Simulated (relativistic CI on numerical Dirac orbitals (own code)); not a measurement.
Line list: Electric-dipole lines, Lr LXXVIII

Calculated at this level of theory: Dirac-Coulomb-Breit CI, separate exchange-only KLI orbitals for each configuration, a model potential for QED, unscaled Slater integrals (own radial code, finite nucleus).

Configurations in the expansion (outside the closed core [Ne]): 3s²3p⁶3d⁸, 3s²3p⁵3d⁹, 3s²3p⁴3d¹⁰, 3s3p⁶3d⁹, 3p⁶3d¹⁰, 3s3p⁵3d¹⁰, 3s²3p⁶3d⁷4s, 3s²3p⁶3d⁷4p, 3s²3p⁴3d⁹4s, 3s²3p⁶3d⁷4d, 3s²3p⁵3d⁸4s, 3s²3p⁶3d⁷4f, 3s²3p⁴3d⁹4p, 3s²3p⁶3d⁶4s², 3s²3p⁴3d⁹4d, 3s²3p⁵3d⁸4p. Levels of other configurations are missing.

| λ vac (Å) | Lower | Upper | A (s⁻¹) | log gf | S velocity/length |
| --- | --- | --- | --- | --- | --- |
| 2.7583 | 3s²3p⁶3d⁸ ³F4 [1] | 3s²3p⁵3d⁸4s ³D°3 [130] | 7.53e+13 | -0.22 | 0.95 |
| 2.7857 | 3s²3p⁶3d⁸ ³F4 [1] | 3s²3p⁵3d⁸4s ³F°4 [123] | 6.68e+13 | -0.16 | 0.95 |
| 2.8006 | 3s²3p⁶3d⁸ ¹D2 [2] | 3s²3p⁵3d⁸4s ³D°3 [121] | 9.36e+13 | -0.11 | 0.95 |
| 2.8042 | 3s²3p⁶3d⁸ ³F4 [1] | 3s²3p⁵3d⁸4s ³G°5 [115] | 1.14e+14 | 0.17 | 0.95 |
| 2.8463 | 3s²3p⁶3d⁸ ³F4 [1] | 3s²3p⁶3d⁷4p ³F°4 [95] | 8.06e+13 | -0.06 | 0.98 |
| 3.0480 | 3s²3p⁶3d⁸ ³F4 [1] | 3s²3p⁶3d⁷4p ³G°5 [71] | 5.44e+13 | -0.08 | 0.98 |
| 5.3163 | 3s²3p⁶3d⁸ ³F2 [8] | 3s²3p⁵3d⁹ ³D°1 [23] | 8.15e+13 | 0.02 | 0.90 |
| 5.3364 | 3s²3p⁶3d⁸ ³F3 [4] | 3s²3p⁵3d⁹ ³F°3 [21] | 2.58e+13 | -0.11 | 0.90 |
| 5.3487 | 3s²3p⁵3d⁹ ³F°3 [16] | 3s²3p⁴3d¹⁰ ¹D2 [31] | 7.96e+13 | 0.23 | 0.96 |
| 5.3848 | 3s²3p⁶3d⁸ ¹G4 [6] | 3s²3p⁵3d⁹ ³F°3 [21] | 6.58e+13 | 0.30 | 0.89 |
| 5.7669 | 3s²3p⁵3d⁹ ³F°4 [10] | 3s3p⁶3d⁹ ³D3 [24] | 6.93e+13 | 0.38 | 0.97 |
| 13.175 | 3s²3p⁶3d⁷4s ⁵F5 [28] | 3s²3p⁵3d⁸4s ³F°4 [126] | 1.04e+13 | 0.39 | 0.89 |
| 13.287 | 3s²3p⁶3d⁸ ³F4 [1] | 3s²3p⁵3d⁹ ³D°3 [12] | 8.30e+12 | 0.19 | 0.77 |
| 13.647 | 3s²3p⁶3d⁸ ¹G4 [6] | 3s²3p⁵3d⁹ ³F°3 [16] | 5.07e+12 | 0.00 | 0.76 |
| 13.721 | 3s²3p⁶3d⁷4p ³G°5 [37] | 3s²3p⁵3d⁸4p ³G5 [154] | 9.88e+12 | 0.49 | 0.97 |
| 13.869 | 3s²3p⁶3d⁸ ¹D2 [2] | 3s²3p⁵3d⁹ ¹D°2 [11] | 4.47e+12 | -0.19 | 0.81 |
| 15.401 | 3s²3p⁶3d⁷4s ⁵F4 [42] | 3s²3p⁶3d⁷4p ⁵G°5 [165] | 1.01e+13 | 0.60 | 1.05 |
| 15.412 | 3s²3p⁶3d⁷4s ⁵F5 [28] | 3s²3p⁶3d⁷4p ⁵G°6 [93] | 9.85e+12 | 0.66 | 1.05 |
| 15.420 | 3s²3p⁶3d⁷4s ⁵F5 [44] | 3s²3p⁶3d⁷4p ⁵G°6 [168] | 9.99e+12 | 0.67 | 1.06 |
| 15.463 | 3s²3p⁶3d⁷4s ³H6 [49] | 3s²3p⁶3d⁷4p ³I°7 [176] | 1.02e+13 | 0.74 | 1.07 |

Terms are leading LS components. Brackets give the number of a level in order of energy, since labels repeat. The list gives strong lines, with weight on those to low levels, among the lowest 200 of 1385 levels, so that lines to higher ones, which can be the strongest, are missing. Levels whose partners in the same complex of configurations lie outside the list can be far off, and so can their lines. Rates are taken at the computed energies, electric ones in the length gauge. A velocity-to-length ratio far from 1 marks an uncertain rate.

At this charge energies of transitions that change n are usually good to better than 1 %, and those within a shell (Δn = 0) to a few per cent.

LS names give the leading component of a level, which can be under half, so a name can repeat, a term be missing and a line seem to break the LS rules.

Cost: the calculation behind this needed 1 s of wall time on one thread (processor not recorded).
